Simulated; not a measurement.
Minus the highest occupied eigenvalue as an estimate of the ionisation energy, Ag20+ to Ag39+. The LB94 potential has the -1/r tail that LDA and GGA lack but no energy functional. Method: non-relativistic Kohn-Sham, LB94 model potential, spin-polarised, spherical densities, point nucleus; open shells are filled with parallel spins first (spin-orbit coupling, left out, can overturn this in heavy ions); relativity is left out, which matters for an element this heavy; computed with a radial shooting solver on a logarithmic mesh with Libxc functionals.

\begin{tabular}{lrrrrrr}
species & configuration & HOMO & -e(HOMO) (eV) & <r> (bohr) & IE, NIST (eV) & kind \\ \hline
Ag20+ & [Ar] 3d9 & 3d down & 946.73 & 0.331 & 946 & theory \\
Ag21+ & [Ar] 3d8 & 3d down & 1011.6 & 0.326 & 1013 & theory \\
Ag22+ & [Ar] 3d7 & 3d down & 1077.9 & 0.321 & 1082 & theory \\
Ag23+ & [Ar] 3d6 & 3d down & 1145.4 & 0.316 & 1149 & theory \\
Ag24+ & [Ar] 3d5 & 3d up & 1229.2 & 0.311 & 1231 & theory \\
Ag25+ & [Ar] 3d4 & 3d up & 1300.8 & 0.307 & 1308 & theory \\
Ag26+ & [Ar] 3d3 & 3d up & 1373.8 & 0.302 & 1382 & theory \\
Ag27+ & [Ar] 3d2 & 3d up & 1448.1 & 0.298 & 1460 & theory \\
Ag28+ & [Ar] 3d1 & 3d up & 1523.6 & 0.294 & 1535 & theory \\
Ag29+ & [Ar] & 3p & 1735.5 & 0.331 & 1747 & semi-emp. \\
Ag30+ & [Ne] 3s2 3p5 & 3p down & 1804.0 & 0.328 & 1811 & semi-emp. \\
Ag31+ & [Ne] 3s2 3p4 & 3p down & 1873.0 & 0.325 & 1888 & semi-emp. \\
Ag32+ & [Ne] 3s2 3p3 & 3p up & 1953.7 & 0.323 & 1979 & semi-emp. \\
Ag33+ & [Ne] 3s2 3p2 & 3p up & 2024.8 & 0.320 & 2077 & semi-emp. \\
Ag34+ & [Ne] 3s2 3p1 & 3p up & 2096.4 & 0.317 & 2131 & semi-emp. \\
Ag35+ & [Ne] 3s2 & 3s & 2242.1 & 0.330 & 2302 & semi-emp. \\
Ag36+ & [Ne] 3s1 & 3s up & 2315.1 & 0.328 & 2372.0 & semi-emp. \\
Ag37+ & [Ne] & 2p & 5506.0 & 0.117 & 5558 & semi-emp. \\
Ag38+ & [He] 2s2 2p5 & 2p down & 5697.9 & 0.116 & 5753 & semi-emp. \\
Ag39+ & [He] 2s2 2p4 & 2p down & 5889.1 & 0.115 & 5966 & semi-emp. \\
\end{tabular}

Reference values: NIST Atomic Spectra Database (exp. = measured, semi-emp. = semi-empirical, theory = theoretical value adopted there). Relativity is left out here, which matters for elements this heavy. Open shells are spherical and high-spin; term and fine-structure splittings are not resolved. For the highly charged ions the gap to NIST does not measure LB94 alone. Relativity, which these runs lack, binds the s electron of Ag36+ more strongly by about 49 eV (Dirac minus Schroedinger energy of a one-electron ion with the same level; inner penetration adds to it), while NIST minus -e(HOMO) is 56.852 eV. Steps in the NIST column where removal passes from j = l + 1/2 to j = l - 1/2 have no counterpart in these runs.

Time and hardware: 20 timed runs behind this took 0.04 to 0.09 s of wall time each (median 0.07 s), on one thread (processor not recorded).
